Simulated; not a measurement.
Reactions of FGaH$_{5}$NOSi (`[NH2][Ga]([F])[O][SiH3]`).

Isolated molecules relaxed with PBE0-D4/def2-TZVP; ΔE leaves out vibrations. CBS: MP2 limit from def2 TZ/QZ plus the TZ coupled-cluster correction, frozen cores. This one scheme is used for every species. Double bonds are as drawn, so ΔE can hold a change between cis and trans. DFT in def2-TZVPP. For Ga, Ge outer-core shells are correlated without core-valence functions, which leaves a few kJ/mol of doubt a bond. Scalar relativity is left out up to krypton. Each species was taken in one conformer, which may not be the lowest.

```tsv
reaction	ωB97X-V (eV)
`[NH2][Ga]([F])[O][SiH3]` + `C/C(S)=C/O` → `[OH][Ga]([F])[O][SiH3]` + `C/C(S)=C/N`	-0.36
`[NH2][Ga]([F])[O][SiH3]` + `[AlH2][SiH3]` → `[F][GaH][O][SiH3]` + `N[SiH2][AlH2]`	-0.01
`[NH2][Ga]([F])[O][SiH3]` + GeH₄ → `[NH2][Ga]([F])[GeH3]` + `O[SiH3]`	0.25
`[NH2][Ga]([F])[O][SiH3]` + `[NH2][GeH2][F]` → `[NH2][Ga]([NH2])[F]` + `[F][GeH2][O][SiH3]`	0.03
`[NH2][Ga]([F])[O][SiH3]` + `Cl[SiH]1BCO1` → `[NH2][Ga]([Cl])[O][SiH3]` + `F[SiH]1BCO1`	-0.75
`[NH2][Ga]([F])[O][SiH3]` + `SC1=CC1` → `[NH2][Ga]([F])[SH]` + `[SiH3]OC1=CC1`	0.17
```

Q: Give the CCSD(T)/CBS values in the same order. (Estimate.)

A: Computed: -0.32, 0.04, 0.21, 0.01, -0.79, 0.24 eV.

Largest T1 diagnostic: 0.014, for `[F][GaH][O][SiH3]`.

Wall times of runs on species here (5 to 12 atoms): PBE0-D4/def2-TZVPP single point (19 runs), 0.7 to 10 s each on 2 to 4 threads; PBE0-D4/def2-TZVP vibrational analysis (14 runs), 17 s to 3.8 min each on 2 to 4 threads, plus one NVIDIA H100 GPU for 2 of the runs. They ran on various AMD EPYC, Arm Neoverse and Intel Xeon processors (where recorded). Some hosts and some GPUs were shared with other jobs. The program was a development build.
